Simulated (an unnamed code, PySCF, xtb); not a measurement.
Reaction R1 → P1, each structure at its B3LYP-D3(BJ)/def2-TZVP stationary point, reached from a drawn start; harmonic modes at that level show minima.
R1, GeH9NOSi (SMILES N.[SiH3][O][GeH3]) (charge 0, multiplicity 1):
```xyz
13

Si     1.9209     0.9966    -0.0621
O      0.3756     0.4709     0.1110
Ge    -1.1953     0.9282    -0.6176
H      1.9859     2.4750     0.0563
H      2.7350     0.3743     1.0032
H      2.4648     0.6138    -1.3888
H     -1.4637    -0.0361    -1.7826
H     -2.2369     0.7796     0.4971
H     -1.0832     2.3827    -1.1083
N     -0.7281    -2.4415     0.9449
H     -0.1849    -1.5927     0.8276
H     -1.0403    -2.7392     0.0282
H     -1.5499    -2.2118     1.4909
```
P1, GeH9NOSi (SMILES N[SiH3].[OH][GeH3]) (charge 0, multiplicity 1):
```xyz
13

Si    -1.5718     0.8982    -0.7361
N     -0.0369     1.6588    -0.4100
H     -2.2122     0.6350     0.5693
H     -2.5006     1.7052    -1.5681
H     -1.2862    -0.3662    -1.4479
H     -0.0409     2.4677     0.1975
H      0.5704     1.8407    -1.1982
O      1.5796    -0.2201     1.1932
Ge     1.1849    -1.9052     0.7637
H      1.0573     0.4180     0.6720
H      2.0665    -2.7705     1.6741
H     -0.3128    -2.1889     1.0152
H      1.5026    -2.1725    -0.7247
```

```
level                         reaction energy (kJ/mol)  minus CCSD(T)/def2-TZVPPD
----------------------------  ------------------------  -------------------------
GFN1-xTB                                         128.4                       84.7
GFN2-xTB                                          39.0                       -4.7
HF/def2-SVPD                                      49.5                        5.7
HF/def2-TZVPPD                                    58.7                       15.0
SVWN5/def2-TZVPPD                                 24.0                      -19.8
PBE/def2-TZVPPD                                   32.0                      -11.7
PBE-D3(BJ)/def2-TZVPPD                            31.0                      -12.7
BLYP/def2-TZVPPD                                  40.2                       -3.6
BLYP-D3(BJ)/def2-TZVPPD                           38.4                       -5.4
BLYP-D4/def2-TZVPPD                               38.7                       -5.1
revPBE/def2-TZVPPD                                34.9                       -8.8
revPBE-D3(BJ)/def2-TZVPPD                         31.5                      -12.2
revPBE-D4/def2-TZVPPD                             31.2                      -12.5
r2SCAN/def2-TZVPPD                                40.1                       -3.6
r2SCAN-D3(BJ)/def2-TZVPPD                         39.9                       -3.8
r2SCAN-D4/def2-TZVPPD                             40.0                       -3.8
B97M-V/def2-TZVPPD                                44.8                        1.1
B3LYP/def2-TZVPPD                                 42.5                       -1.3
B3LYP-D3(BJ)/def2-TZVPPD                          41.2                       -2.5
B3LYP-D4/def2-TZVPPD                              41.7                       -2.0
PBE0/def2-TZVPPD                                  36.1                       -7.7
PBE0-D3(BJ)/def2-TZVPPD                           35.4                       -8.3
PBE0-D4/def2-TZVPPD                               35.7                       -8.0
BHLYP/def2-TZVPPD                                 47.5                        3.8
BHLYP-D3(BJ)/def2-TZVPPD                          47.4                        3.7
BHLYP-D4/def2-TZVPPD                              48.0                        4.3
CAM-B3LYP/def2-TZVPPD                             42.8                       -1.0
CAM-B3LYP-D3(BJ)/def2-TZVPPD                      42.5                       -1.2
CAM-B3LYP-D4/def2-TZVPPD                          42.5                       -1.3
wB97X-V/def2-TZVPPD                               41.4                       -2.3
wB97M-V/def2-TZVPPD                               41.3                       -2.4
B2PLYP-D3(BJ)/def2-TZVPPD                         43.7                        0.0
B2PLYP-D4/def2-TZVPPD                             43.4                       -0.3
SCS-MP2/def2-SVPD                                 38.4                       -5.3
SCS-MP2/def2-TZVPPD                               46.8                        3.1
SCS-MP2/def2-QZVPPD                               47.3                        3.5
CCSD/def2-SVPD                                    37.7                       -6.1
CCSD/def2-TZVPPD                                  46.0                        2.3
CCSD(T)/def2-SVPD                                 35.5                       -8.3
CCSD(T)/def2-TZVPPD                               43.7                        0.0
```

 The comparison column counts from a level with limits of its own.

P less R. No zero-point or thermal terms; no spin–orbit coupling. One arrangement of each flexible species, with no search for the lowest. No counterpoise correction.

Correlated levels freeze the cores. In cc and def2 sets filled d and f shells under p-block atoms count as core.

Codes used: unnamed code (Gaussian basis) for Hartree–Fock, density functionals and correlated methods; PySCF for the D3/D4 terms; xtb for the GFN methods. All values are computed, each at the level named.

The unnamed code is a program for electronic structure.
